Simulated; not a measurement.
# Nudged elastic band run: FGe$_{2}$H$_{5}$

Input:

```yaml
crystal:
  periodic: [false, false, false]
  atoms:
    - { symbol: Ge, position_ang: [0.423699, 0.088223, 0.00315] }
    - { symbol: Ge, position_ang: [1.11023, -0.021305, 2.341675] }
    - { symbol: H, position_ang: [-0.12216, -0.269785, 3.246644] }
    - { symbol: H, position_ang: [2.132144, -1.167991, 2.542482] }
    - { symbol: H, position_ang: [1.7728, 1.321935, 2.749025] }
    - { symbol: H, position_ang: [1.615591, 0.22451, -0.986161] }
    - { symbol: H, position_ang: [-0.648715, 1.178394, -0.278511] }
    - { symbol: F, position_ang: [-0.347388, -1.460079, -0.375804] }
basis:
  gaussian: { orbitals: def2-SVP }
hamiltonian:
  xc: pbe
neb:
  order_check: false
  images: 1
  f_tol: 0.03
  max_iterations: 60
  climbing: false
  final_atoms:
    - { symbol: Ge, position_ang: [0.20604649, 0.11068509, -0.85953637] }
    - { symbol: Ge, position_ang: [1.35822925, -0.01114808, 2.10745904] }
    - { symbol: H, position_ang: [-0.02876345, -0.55935455, 2.48395995] }
    - { symbol: H, position_ang: [2.50082581, -0.89766821, 2.66572911] }
    - { symbol: H, position_ang: [1.56537744, 1.46832488, 2.49558877] }
    - { symbol: H, position_ang: [1.58064041, -0.16109763, 0.51489392] }
    - { symbol: H, position_ang: [-0.42906575, 1.20602404, 0.17343088] }
    - { symbol: F, position_ang: [-0.8170892, -1.26186355, -0.33902529] }
  initial_path:
    images:
      - { positions_ang: [[0.423699, 0.088223, 0.00315], [1.11023, -0.021305, 2.341675], [-0.12216, -0.269785, 3.246644], [2.132144, -1.167991, 2.542482], [1.7728, 1.321935, 2.749025], [1.615591, 0.22451, -0.986161], [-0.648715, 1.178394, -0.278511], [-0.347388, -1.460079, -0.375804]] }
      - { positions_ang: [[0.00640554, 0.01349784, -0.00385603], [1.42165062, -0.01188858, 2.17706589], [0.02300309, -0.4499748, 2.68160169], [2.4907898, -1.0106489, 2.68865912], [1.74236443, 1.40666592, 2.71300416], [1.75447393, 0.01291055, 0.07892312], [-0.72100592, 1.28417873, -0.50915212], [-0.78148049, -1.35083874, -0.58374583]] }
      - { positions_ang: [[0.20604649, 0.11068509, -0.85953637], [1.35822925, -0.01114808, 2.10745904], [-0.02876345, -0.55935455, 2.48395995], [2.50082581, -0.89766821, 2.66572911], [1.56537744, 1.46832488, 2.49558877], [1.58064041, -0.16109763, 0.51489392], [-0.42906575, 1.20602404, 0.17343088], [-0.8170892, -1.26186355, -0.33902529]] }
```

Command:

```bash
$ dft run input.yaml --threads 2 --pin off --max-ram 3072MiB --backend cpu --events-out ev --progress --plain --runs-dir out
```

Output, in part (warnings, iteration lines, the closing report on the highest movable image, with atoms numbered from 0):

```
NEB end point (image 0): max|allowed force component| = 1.266e-2 eV/Å (the criterion of neb.relax_end_points is 1.000e-2)
NEB end point (image 2): max|allowed force component| = 2.892e-2 eV/Å (the criterion of neb.relax_end_points is 1.000e-2)
NEB iter   1: max|band force component| = 3.938e0 eV/Å  barrier→ = 3.3701 eV  barrier← = 2.2734 eV  Δτ_max = 0.1934 Å  (79 SCF iters)
NEB iter   2: max|band force component| = 2.167e0 eV/Å  barrier→ = 2.0040 eV  barrier← = 0.9073 eV  Δτ_max = 0.2000 Å  (30 SCF iters)
NEB iter   3: max|band force component| = 2.013e0 eV/Å  barrier→ = 1.4597 eV  barrier← = 0.3630 eV  Δτ_max = 0.1074 Å  (30 SCF iters)
NEB iter   4: max|band force component| = 2.368e-1 eV/Å  barrier→ = 1.2132 eV  barrier← = 0.1165 eV  Δτ_max = 0.0401 Å  (27 SCF iters)
NEB iter   5: max|band force component| = 1.253e-1 eV/Å  barrier→ = 1.1687 eV  barrier← = 0.0720 eV  Δτ_max = 0.0178 Å  (24 SCF iters)
NEB iter   6: max|band force component| = 4.123e-2 eV/Å  barrier→ = 1.1710 eV  barrier← = 0.0743 eV  Δτ_max = 0.0099 Å  (25 SCF iters)
NEB iter   7: max|band force component| = 1.617e-2 eV/Å  barrier→ = 1.1698 eV  barrier← = 0.0731 eV  Δτ_max = 0.0000 Å  (51 SCF iters)
Total energy: -115797.91635867 eV, -4255.4949355342 hartree
Atom 0 at     0.327811     0.041875    -0.108499 Å, force     0.320920    -0.126947     1.628833 eV/Å
Atom 1 at     1.176672    -0.010015     2.194874 Å, force    -0.422355    -0.009008     0.218362 eV/Å
Atom 2 at    -0.064966    -0.594984     2.869254 Å, force    -0.145048    -0.028595     0.869917 eV/Å
Atom 3 at     2.451777    -0.844898     2.542155 Å, force    -0.214478     0.016873    -0.225257 eV/Å
Atom 4 at     1.494126     1.470107     2.559457 Å, force    -0.117861    -0.045074     0.190329 eV/Å
Atom 5 at     1.799295    -0.207189    -0.309285 Å, force     0.481298    -0.056046    -1.862832 eV/Å
Atom 6 at    -0.472797     1.333647    -0.086107 Å, force    -0.064482     0.285980    -0.615418 eV/Å
Atom 7 at    -0.775716    -1.294641    -0.419349 Å, force     0.162005    -0.037182    -0.203933 eV/Å
Dipole moment:     0.190140     0.294393    -0.134639 e Å
```

It converged. No image climbed, so the highest image needn't sit at the top of the path. A band with more images between the same ends climbed to 1.80 eV, so this one has probably stepped over the top. So few images can step over the top or miss a turn of the path. The orbitals stay closed-shell, which can raise the energy where a bond breaks towards radicals; this wasn't checked here.

Final band (atoms are numbered from 1 in the order of the input):

```tsv
image	path coordinate (Å)	energy (kcal/mol)	Ge1–Ge2 (Å)	Ge2–H6 (Å)
0	0.00	0.0	2.44	3.37
1	1.27	27.0	2.46	2.59
2	2.55	25.3	3.19	1.61
```

The run took 7 s on 2 threads of Intel(R) Xeon(R) 6975P-C (Granite Rapids) (shared host), peak memory 0.16 GiB.
